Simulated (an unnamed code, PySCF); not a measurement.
System: CsCl (charge 0, singlet). SMILES: [Cl][Cs]
Geometry: optimised at B3LYP-D3(BJ)/def2-TZVP (unnamed code).

Wanted: vertical triplet-singlet gap, E(triplet) - E(singlet), in eV. Conventions: def2 sets with scalar-relativistic core potentials past Kr; spin-orbit terms left out; open shells spin-unrestricted; 6-31G* and kin with 6d, 5d where marked; LANL2DZ with its own core potentials from Na on; each state is the SCF solution reached for its charge and spin. Ab initio and DFT rows: single points at B3LYP-D3(BJ) geometries (unnamed code). Levels can end on unlike triplets.

```json
[
 {"species": "charge 0, triplet", "coefficient": "+1", "E at B3LYP/6-31G* with LANL2DZ past Ar (unnamed code), Eh": "-479.98954", "E at M06-2X/def2-TZVPD (PySCF), Eh": "-480.19336"},
 {"species": "charge 0, singlet", "coefficient": "-1", "E at B3LYP/6-31G* with LANL2DZ past Ar (unnamed code), Eh": "-480.14232", "E at M06-2X/def2-TZVPD (PySCF), Eh": "-480.37480"}
]
```

 1 Eh = 27.2114 eV.

### Question
Work the quantity out at each level.

### Answer

- B3LYP/6-31G* with LANL2DZ past Ar: the sum of coefficient times E is 0.15278 Eh, or 4.157 eV. Result: 4.16 eV.
- M06-2X/def2-TZVPD: the sum of coefficient times E is 0.18144 Eh, or 4.937 eV. Result: 4.94 eV.
